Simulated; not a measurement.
# Counterpoise correction, worked out

The pair of SiH4 (SMILES [SiH4], atoms 1–5) and CS2 (SMILES S=C=S, atoms 6–8), both closed shells, in one local arrangement (a lower one may exist), relaxed at PBE0-D4/def2-TZVP:

Si1  (-0.013, -0.146, -1.425)
H2  (-1.145, 0.518, -0.732)
H3  (1.050, 0.850, -1.711)
H4  (-0.493, -0.732, -2.703)
H5  (0.533, -1.225, -0.563)
S6  (-1.071, -0.781, 2.760)
C7  (0.023, 0.246, 2.382)
S8  (1.116, 1.271, 1.991)
(Å)

Basis: def2-TZVPPD; cores frozen in the correlated methods.

CCSD(T) total energies in eV:

| system | geometry | basis functions | energy |
| --- | --- | --- | --- |
| pair | pair | all | -30611.23387 |
| SiH4 | as in the pair | all (partner as ghosts) | -7930.38985 |
| CS2 | as in the pair | all (partner as ghosts) | -22680.78911 |
| SiH4 | as in the pair | its own | -7930.38526 |
| CS2 | as in the pair | its own | -22680.77595 |
| SiH4 | free (PBE0-D4 minimum) | its own | -7930.38537 |
| CS2 | free (PBE0-D4 minimum) | its own | -22680.77651 |

Work out the interaction energy with and without the counterpoise correction, the superposition error, and the binding energy from the relaxed fragments.

Without correction: -30611.23387 − (-7930.38526) − (-22680.77595) = -0.07266 eV.
With correction (each fragment in the whole basis): -30611.23387 − (-7930.38985) − (-22680.78911) = -0.05491 eV = -1.27 kcal/mol.
The superposition error is the difference, 0.01775 eV, 24 % of the uncorrected value: each fragment borrows its partner's functions.
Deformation from the free shapes: 0.00011 eV for SiH4 and 0.00056 eV for CS2.
Binding energy from relaxed fragments: -0.05491 + 0.00011 + 0.00056 = -0.05424 eV = -1.25 kcal/mol (electronic, without zero-point energy; negative means bound). For comparison, the corrected interaction energy by CCSD(T) at an estimated basis limit (MP2 extrapolated from triple and quadruple zeta, plus CCSD(T) − MP2 in triple zeta) is -0.071 eV; triple zeta with the correction binds less.

T1 diagnostic: at most 0.021.

For scale, one of the runs: CCSD(T)/def2-TZVPPD, 255 basis functions, launched by `dft run in.yaml --threads 4 --pin off --events-out ev --progress --plain --max-ram 9574MiB`. The run took 83 s on 4 CPU threads of an Arm Neoverse V1 (shared host), with 5.1 GiB of host memory at its peak.
